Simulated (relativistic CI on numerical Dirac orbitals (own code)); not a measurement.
**F4+ to Ts4+: a trend down a group**

Computed by Dirac-Coulomb-Breit CI, orbitals from a KLI potential per configuration, QED by a radiative potential, valence Slater integrals scaled by 0.85 (own radial code, finite nucleus).

Each species is treated in one configuration, given outside its closed core. Radial values are for the open shell of highest l, unscaled and averaged over j; ζ includes the Breit term. Labels give the leading LS character, summed over repeated terms.

```
 Ion  Configuration  Its lowest level  LS weight (%)  ⟨r⟩ (bohr)  ⟨r²⟩ (bohr²)  ζ (cm⁻¹)  Next level  E (cm⁻¹)
 F4+             2p            ²P°1/2            100      0.7721        0.7297     505.7      ²P°3/2       761
Cl4+             3p            ²P°1/2            100       1.457         2.449      1005      ²P°3/2      1511
Br4+             4p            ²P°1/2            100        1.71         3.314      4048      ²P°3/2    6085.6
 I4+             5p            ²P°1/2            100       2.059         4.746      8156      ²P°3/2     12254
At4+             6p            ²P°1/2            100       2.189          5.35     24460      ²P°3/2     36711
Ts4+             7p                 ?              ?           ?             ?         ?           ?         ?
```

Fill in the row of Ts4+.

Its lowest level ²P°1/2; LS weight (%) 100; ⟨r⟩ (bohr) 2.329; ⟨r²⟩ (bohr²) 6.078; ζ (cm⁻¹) 65330; Next level ²P°3/2; E (cm⁻¹) 97913.

Timing: 6 timed runs behind this needed 0.07 to 0.29 s of wall time each (median 0.12 s), on one thread (processor not recorded).
